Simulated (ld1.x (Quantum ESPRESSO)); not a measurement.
## Po (Z = 84): variants of one RRKJ potential

Base potential:

polonium, norm-conserving RRKJ (Kleinman–Bylander form), made with ld1.x (Quantum ESPRESSO) 7.5 (PBE, scalar-relativistic). Core [Kr] 4d10 4f14, reference 5s2 5p6 5d10 6s1 6p5. Waves: 5s (bound): rc 1.30 bohr; 5p (bound): rc 1.30 bohr; 5d (bound): rc 1.85 bohr. Local part: all-electron potential smoothed inside 1.40 bohr (lloc = -1). Core correction: Bessel-smoothed model core inside 1.10 bohr.

Occupied shells without a wave of their own: 6p, 6s. They enter only through the test configuration that unscreens the potential, and ld1.x also counts them in the model core charge.

Cutoffs, loose and tight: the cutoffs (Ry, on a coarse ladder) from which the occupation-weighted sum of valence levels, in a spherical-Bessel basis at the reference potential, stays within 10 and 1 mRy of its value at 400 Ry. They do not see the model core or the augmentation charge, which bear on the density cutoff. Test errors are all-electron minus pseudo excitation energies from the reference, over the configurations 5s2 5p6 5d10 6s2 6p4; 5s2 5p6 5d10 6s2 6p3; 5s2 5p6 5d10 6s2 6p2; 5s2 5p6 5d10 6s1 6p4; 5s1 5p6 5d10 6s2 6p4; 5s2 5p6 5d10 6s2 6p0; 5s2 5p6 5d10 6s2 6p3.5. A dash means not determined; rows that change the core or the reference have their own tests.

With those shells counted twice in exchange and correlation these files are broken, and their errors move erratically; no question is asked of them.

Cutoffs are not given where the Bessel-basis levels miss the radial ones by over 6 mRy, ghosts where they miss by over 20 mRy; a channel whose overlap is not positive is not tested.

```tsv
change	outcome	cutoff, loose	cutoff, tight	bound ghosts	largest test error (meV)
base	generated, misses its reference levels by 1.28 eV	90 Ry	140 Ry	none	-1926
all radii but the core radius scaled by about 0.75 (s 0.98, p 0.98, d 1.38 bohr); local potential all-electron potential smoothed inside 1.04 bohr (lloc = -1)	failed: compute_chi: n is too large	–	–	–	–
all radii but the core radius scaled by about 0.82 (s 1.06, p 1.06, d 1.52 bohr); local potential all-electron potential smoothed inside 1.14 bohr (lloc = -1)	failed: compute_phi: phi has nodes before r_c	–	–	–	–
all radii but the core radius scaled by about 0.91 (s 1.18, p 1.18, d 1.68 bohr); local potential all-electron potential smoothed inside 1.26 bohr (lloc = -1)	generated	110 Ry	200 Ry	none	-2728
all radii but the core radius scaled by about 1.07 (s 1.40, p 1.40, d 1.98 bohr); local potential all-electron potential smoothed inside 1.50 bohr (lloc = -1)	generated, misses its reference levels by 2.06 eV	70 Ry	110 Ry	none	+5130
all radii but the core radius scaled by about 1.14 (s 1.48, p 1.48, d 2.12 bohr); local potential all-electron potential smoothed inside 1.60 bohr (lloc = -1)	failed: run_pseudo: Errors in PS-KS equation	–	–	–	–
all radii but the core radius scaled by about 1.21 (s 1.58, p 1.58, d 2.24 bohr); local potential all-electron potential smoothed inside 1.70 bohr (lloc = -1)	failed: the pseudo-atom did not reach self-consistency	–	–	–	–
all radii but the core radius scaled by about 1.29 (s 1.68, p 1.68, d 2.40 bohr); local potential all-electron potential smoothed inside 1.82 bohr (lloc = -1)	generated, misses its reference levels by 7.53 eV	–	–	not determined	+7567
all radii but the core radius scaled by about 1.37 (s 1.78, p 1.78, d 2.54 bohr); local potential all-electron potential smoothed inside 1.92 bohr (lloc = -1)	generated, misses its reference levels by 3.42 eV	45 Ry	50 Ry	none	+5067
```

Reading the sweep of the scale of all radii but the core radius (base = 1) (base included, trends over the rows without a ghost): The loose cutoff falls from 110 Ry at 0.91 to 45 Ry at 1.37. A larger radius leaves more room for a smooth pseudo-wave, so fewer plane waves are needed; a smaller one forces it to follow the all-electron wave where it bends sharply. The median size of the test errors (rows with all tests solved) rises from 374.9 meV at 0.91 to 3728.9 meV at 1.37. More of the atom is replaced by a form fitted at one configuration, so other configurations suffer as the radius grows. The generation fails at 0.75, 0.82, 1.14, 1.21.

Run times: 9 timed runs behind this (4 unconverged or failed) lasted 0.13 to 2.3 s of wall time each (median 1.9 s), on one thread (processor not recorded).
